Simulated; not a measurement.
The structure below was handed to an optimiser as a first guess. [AlH2Cl2]−, start shape: square pyramidal cap; pre-relaxed with PBE/def2-TZVPD. The geometry shown is the pre-relaxed one.

```xyz
5

Al     0.1516     0.1516     0.0316
H      1.7880     0.0461     0.1916
H      0.0461     1.7880     0.1916
Cl    -2.1281     0.1423    -0.2074
Cl     0.1423    -2.1281    -0.2074
```
Charge -1, spin multiplicity 1.

The numbers are results of frozen-core MP2/def2-TZVPD, restricted, not measurements.

After 5 energy evaluations the energy has fallen by 0.18 kcal/mol and the intended bonds are there, in a shape that is square planar, trans Cl/H, Cl/H. The end point (C2v): first-order saddle, 578i cm⁻¹. The lowest imaginary mode moves mainly H2, H3. The symmetry of the start probably held the run here.
Pushed off the saddle, the structure relaxes by a further 42.4 kcal/mol and now the bonds are those of the previous point, in a shape that is tetrahedral (now against before: Al–Cl 2.21 against 2.28 Å; sorted bond angles differing by up to 68°). The end point (C2v): minimum.

Final distances Al1–H2 1.605 Å, Al1–H3 1.605 Å, Al1–Cl4 2.214 Å, Al1–Cl5 2.214 Å; angles at Al1 107, 108, 108, 108, 108, 115°.

Bonds are judged by distance (1.2 times the sum of covalent radii, 1.32 for bridging hydrogen, 1.5 where pieces are held stiffly; atoms across a flat four-ring of two O, N, S or halogen bridges, and doubly bridged s-block atoms, are not joined).
